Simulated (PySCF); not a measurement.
C5H4BrO (charge +1).
SMILES with atom numbers: `[Br:1][c:2]1[cH:3][cH:4][cH:5][cH:6][o+:7]1` (hydrogens: H8 on C3; H9 on C4; H10 on C5; H11 on C6)
Bond orders are those of one Lewis drawing.

Method: PBE0/def2-SVP geometry optimisation, gas phase in PySCF 2.14.0; density fitting, grid level 1; the optimiser is geomeTRIC in internal coordinates, started from a GFN2-xTB structure.

Step 0: E = -77305.0264 eV
```
atom  x, y, z in Å  |  force x, y, z in eV/Å
Br1     3.1330   -0.8280   -0.1732   -0.684   0.188   0.037
C2      1.3328   -0.3767   -0.0768    0.984   0.061  -0.034
C3      0.8560    0.9285    0.0075    0.041  -0.532  -0.032
C4     -0.5149    1.1177    0.0738    0.012  -0.453  -0.020
C5     -1.3651    0.0020    0.0552    0.544  -0.058  -0.029
C6     -0.7938   -1.2420   -0.0305   -0.690   0.237   0.044
O7      0.5124   -1.4059   -0.0937    0.185   0.206   0.000
H8      1.5518    1.7538    0.0195    0.314   0.300   0.001
H9     -0.9237    2.1161    0.1393   -0.166   0.442   0.031
H10    -2.4368    0.1115    0.1064   -0.485  -0.059   0.016
H11    -1.3462   -2.1742   -0.0534   -0.055  -0.333  -0.014
```

**Question.** Estimate the geometry and energy of step 1. (The exact step hangs on the optimiser's Hessian estimate; all steps are aligned on step 0, rigid shifts and turns removed.)

**Answer.** E = -77305.0492 eV, largest force 0.432 eV/Å
```
atom  x, y, z in Å  |  force x, y, z in eV/Å
Br1     3.0990   -0.8257   -0.2622    0.287  -0.051   0.093
C2      1.3540   -0.3722   -0.0483   -0.388  -0.040  -0.186
C3      0.8699    0.9263    0.0467    0.065   0.068   0.004
C4     -0.5077    1.1110    0.0781   -0.021   0.087  -0.025
C5     -1.3697    0.0031    0.0453   -0.153  -0.012  -0.029
C6     -0.8110   -1.2428   -0.0155    0.190  -0.044   0.044
O7      0.5100   -1.3910   -0.0649   -0.001   0.031   0.036
H8      1.5713    1.7639    0.0639   -0.038  -0.035  -0.005
H9     -0.9196    2.1255    0.1079    0.032  -0.048   0.049
H10    -2.4576    0.1066    0.0533    0.053   0.022   0.040
H11    -1.3333   -2.2020   -0.0303   -0.025   0.025  -0.023
```

The energy changes by -0.0228 eV. The first-order estimate −F·Δx gives -0.0861 eV and the mean of the old and new forces, exact on a quadratic surface, -0.0231 eV. The step makes an angle of 72° with the force vector and moves no atom by more than 0.095 Å.

The cost below is that of the whole optimisation. The run took 36 s on one thread, Arm Neoverse V2 (aarch64) (shared host), and the process peaked at 0.58 GiB of memory.
